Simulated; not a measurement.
Species: Co21+. Configuration: [He] 2s2 3p2 (not the ground configuration).

Method: scalar-relativistic Kohn-Sham, exchange-only B88, spin-polarised, spherical densities, finite nucleus; open shells are filled with parallel spins first; Fermi nuclear charge, rms radius 3.7875 fm; computed with a radial shooting solver on a logarithmic mesh with Libxc functionals.

Energy parts (hartree):
part                   energy
total              -938.84060
kinetic             955.54664
electron-nucleus  -1955.44239
Hartree              85.61966
exchange            -24.56452

Orbitals (lengths in bohr, moments of r in powers of bohr; <r^-3> diverges for s and p1/2; r(90%) holds 90 % of the orbital's charge):
orbital  occ.  eigenvalue (hartree)  <r^-3>  r(90%)       <r^4>
1s up       1             -329.3110       -  0.0997  0.00004476
1s down     1             -329.1575       -  0.0996  0.00004469
2s up       1             -72.08026       -   0.358    0.006841
2s down     1             -71.93201       -   0.357    0.006751
3p up       2             -28.74088   186.4   0.770      0.1482
3p down     0             -28.03110   186.9   0.774      0.1512

The highest occupied level is 3p up at -782.08 eV. The density falls to 0.001 e/bohr^3 at r = 1.26 bohr.

Timing: the calculation behind this took 0.09 s on one thread (processor not recorded).
